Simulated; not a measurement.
Reactions of Cl3H3Si2, SMILES `Cl[SiH2][SiH](Cl)Cl`.

Computed with an electronic-structure code on PBE0-D4/def2-TZVP structures; ΔE is electronic, products minus reactants. CCSD(T)/CBS is the MP2 limit (def2-TZVPP, def2-QZVPP) plus CCSD(T) − MP2 in def2-TZVPP, frozen cores. This one scheme is used for every species, atoms too. DFT in def2-TZVPP. Open shells (•) are unrestricted, without spin–orbit coupling. Spin–orbit coupling would lower the free atoms: a little for Cl, Si. def2 core potentials past Kr. Bonds to Ge, I are less sure, by a few kJ/mol each and by 10 to 20 or more in all where they break to atoms, as the def2 sets lack core-valence functions. Scalar relativity is left out up to krypton. Each species was taken in one conformer, which may not be the lowest.

```json
{"reaction": "`Cl[SiH2][SiH](Cl)Cl` → trichlorosilane + `[SiH2]`", "ωB97X-V (kJ/mol)": "239", "r2SCAN-D4 (kJ/mol)": "250", "CCSD(T)/CBS(def2) (kJ/mol)": "228"}
{"reaction": "`Cl[SiH2][SiH](Cl)Cl` + HI → `Cl[SiH](Cl)I` + `[SiH3]Cl`", "ωB97X-V (kJ/mol)": "-80", "r2SCAN-D4 (kJ/mol)": "-81", "CCSD(T)/CBS(def2) (kJ/mol)": "-87"}
{"reaction": "`Cl[SiH2][SiH](Cl)Cl` + `[CH3][AlH][NH]C[SiH3]` → `[SiH3]C[SiH](Cl)Cl` + `[CH3][AlH][NH][SiH2]Cl`", "ωB97X-V (kJ/mol)": "-187", "r2SCAN-D4 (kJ/mol)": "-189", "CCSD(T)/CBS(def2) (kJ/mol)": "-195"}
{"reaction": "`Cl[SiH2][SiH](Cl)Cl` → 3 Cl• + 3 H• + 2 Si•", "ωB97X-V (kJ/mol)": "2454", "r2SCAN-D4 (kJ/mol)": "2445", "CCSD(T)/CBS(def2) (kJ/mol)": "2435"}
{"reaction": "`Cl[SiH2][SiH](Cl)Cl` + H₂O → `O[SiH2][SiH](Cl)Cl` + HCl", "ωB97X-V (kJ/mol)": "8", "r2SCAN-D4 (kJ/mol)": "9", "CCSD(T)/CBS(def2) (kJ/mol)": "11"}
{"reaction": "`Cl[SiH2][SiH](Cl)Cl` + `SS` → `SS[SiH2]Cl` + dichlorosilane", "ωB97X-V (kJ/mol)": "-64", "r2SCAN-D4 (kJ/mol)": "-66", "CCSD(T)/CBS(def2) (kJ/mol)": "-69"}
{"reaction": "`Cl[SiH2][SiH](Cl)Cl` + `[NH2][GeH2][Cl]` → `[Cl][GeH2][NH][SiH](Cl)Cl` + `[SiH3]Cl`", "ωB97X-V (kJ/mol)": "-76", "r2SCAN-D4 (kJ/mol)": "-71", "CCSD(T)/CBS(def2) (kJ/mol)": "-80"}
{"reaction": "`Cl[SiH2][SiH](Cl)Cl` → dichlorosilane + `[SiH]Cl`", "ωB97X-V (kJ/mol)": "202", "r2SCAN-D4 (kJ/mol)": "209", "CCSD(T)/CBS(def2) (kJ/mol)": "191"}
{"reaction": "`Cl[SiH2][SiH](Cl)Cl` + `OC(F)(F)F` → `FC(F)(F)O[SiH](Cl)Cl` + `[SiH3]Cl`", "ωB97X-V (kJ/mol)": "-96", "r2SCAN-D4 (kJ/mol)": "-93", "CCSD(T)/CBS(def2) (kJ/mol)": "-96"}
{"reaction": "`Cl[SiH2][SiH](Cl)Cl` + CH₄ → `C[SiH2][SiH](Cl)Cl` + HCl", "ωB97X-V (kJ/mol)": "93", "r2SCAN-D4 (kJ/mol)": "95", "CCSD(T)/CBS(def2) (kJ/mol)": "93"}
```

Largest T1 diagnostic: 0.014, for `[SiH2]`.

Wall times of runs on species here (2 to 15 atoms): PBE0-D4/def2-TZVPP single point (22 runs), 0.2 to 6 s each on 2 to 4 threads, plus one NVIDIA H100 GPU for 2 of the runs; wB97X-V/def2-TZVPP single point (22 runs), 0.5 to 13 s each on 2 to 4 threads, plus one NVIDIA H100 GPU for 2 of the runs; MP2/def2-QZVPP single point (13 runs), 3.6 to 33 s each on 2 to 4 threads, plus one NVIDIA H100 GPU for 2 of the runs; PBE0-D4/def2-TZVP vibrational analysis (19 runs), 0.8 s to 4 min each on 2 to 4 threads. They ran on various AMD EPYC, Arm Neoverse and Intel Xeon processors (where recorded). Some hosts and some GPUs were shared, so the times are rough. The program was a development build.
